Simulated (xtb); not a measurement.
xtb input:

```bash
xtb mol.xyz --gfn 2 --sp --chrg -1 --uhf 1
```
mol.xyz:
```
3

Ti    -0.14204594    -0.27513612    -0.22781313
O      1.25804129     0.57469520    -0.58656583
O     -0.86741496     0.18192914     1.21305193
```

Question: Predict the final energy.

Answer: -9.85225 Eh (GFN2-xTB).
